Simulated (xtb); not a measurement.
Input for xtb:
```
$ xtb mol.xyz --gfn 0 --uhf 1 --etemp 10000 --json

# file mol.xyz
3

N     -0.00000000    -0.00000000    -1.24271828
C     -0.00000000    -0.00000000    -0.04267674
O      0.00000000     0.00000000     1.11938605
```

Task: Estimate the partial charges in atom order that GFN0-xTB (xtb) returns for this input.

Result: N1 -0.54, C2 0.93, O3 -0.39

Task: Give the total energy (a free energy at this electronic temperature) at the level GFN0-xTB.

Result: -8.3288 Eh
